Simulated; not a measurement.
`C[SiH](S)CF` + `[SiH3]OBCl` → `C[SiH2]CF` + `[SiH3]OB(S)Cl`  (redistribution)

Gas-phase electronic energies from the program, PBE0-D4/def2-TZVP geometries. CCSD(T)/CBS is the MP2 limit (def2-TZVPP, def2-QZVPP) plus CCSD(T) − MP2 in def2-TZVPP, frozen cores. This one scheme is used for every species. DFT in def2-TZVPP. One conformer a species, not always the lowest.

`C[SiH](S)CF`:

```xyz
12

C     1.406   -0.735   -0.326
Si   -0.374   -0.535    0.177
S    -0.645   -0.441    2.301
C    -1.088    1.048   -0.580
F    -0.874    1.057   -1.958
H     1.816   -1.671    0.059
H     2.015    0.088    0.055
H     1.485   -0.740   -1.416
H    -1.197   -1.699   -0.239
H     0.234    0.560    2.479
H    -2.165    1.126   -0.397
H    -0.613    1.940   -0.156
```

`[SiH3]OBCl`:

Z-matrix (Å, degrees):
```
Si
O 1 1.668
H 1 1.482 2 109.7
H 1 1.479 2 105.7 3 119.2
H 1 1.482 2 109.7 3 -121.7
B 2 1.335 1 132.7 3 60.9
Cl 6 1.771 2 120.6 1 0.0
H 6 1.191 2 121.3 1 180.0
```

`C[SiH2]CF`:

```xyz
11

C    -0.750   -1.326    0.425
Si   -0.477    0.247   -0.540
C     1.090    1.131    0.058
F     2.190    0.281   -0.047
H    -1.624   -1.866    0.056
H    -0.904   -1.113    1.486
H     0.120   -1.981    0.332
H    -0.338   -0.042   -1.993
H    -1.605    1.204   -0.352
H     1.000    1.436    1.107
H     1.298    2.030   -0.531
```

`[SiH3]OB(S)Cl`:

Z-matrix (Å, degrees):
```
Si
O 1 1.655
H 1 1.484 2 110.1
H 1 1.481 2 108.0 3 120.5
H 1 1.480 2 107.4 3 -120.3
B 2 1.340 1 138.7 3 -10.4
Cl 6 1.766 2 118.3 1 -178.8
S 6 1.813 2 121.1 1 1.2
H 8 1.341 6 95.9 2 -179.8
```

| level | ΔE (kJ/mol) | difference from CCSD(T)/CBS |
| --- | --- | --- |
| BLYP-D4 | 3.6 | -4.8 |
| r2SCAN-D4 | 4.3 | -4.1 |
| B97M-V | 1.1 | -7.3 |
| r2SCAN0-D4 | 5.3 | -3.1 |
| B2PLYP | 5.3 | -3.1 |
| PBE0 | 4.1 | -4.3 |
| HF/def2-SVP | -0.8 | -9.2 |
| MP2/def2-SVP | -7.5 | -15.9 |
| CCSD/def2-TZVPP | 6.0 | -2.4 |
| HF/def2-QZVPP | 9.2 | 0.8 |
| CCSD(T)/CBS | 8.4 | 0 |

Largest T1 diagnostic among the species: 0.012.

At CCSD(T), def2-SVP lies −16.7 kJ/mol from the extrapolated value and def2-TZVPP −3.0 kJ/mol. Leaving LDA and LC-ωPBE aside and taking each functional with its dispersion term where it has one, the values, not all of them listed here, spread over 6.7 kJ/mol, from B97M-V to ωB97M-V. LDA lies −4.8 kJ/mol from PBE without D4.

CCSD(T)/CBS has its own doubt, a few kJ/mol and more with outer-core shells, so smaller differences from it don't rank the levels.

Wall-clock times of runs on species here (8 to 12 atoms): BLYP-D4/def2-TZVPP single point (4 runs), 2.2 to 3.1 s each on 2 to 4 threads; PBE0-D4/def2-TZVPP single point (4 runs), 3.6 to 4.2 s each on 2 to 4 threads; r2SCAN0-D4/def2-TZVPP single point (4 runs), 6 to 6.5 s each on 2 to 4 threads; CCSD(T)/def2-QZVPP single point, 11 s on one NVIDIA H100 GPU, with 2 threads; MP2/def2-QZVPP single point (3 runs), 20 to 37 s each on 2 to 4 threads; PBE0-D4/def2-TZVP vibrational analysis (4 runs), 2.2 to 3.5 min each on 2 to 4 threads. They ran on Arm Neoverse V1 or Arm Neoverse V2 (where recorded). Some hosts and some GPUs were shared, so the times are rough. The program was a development build.
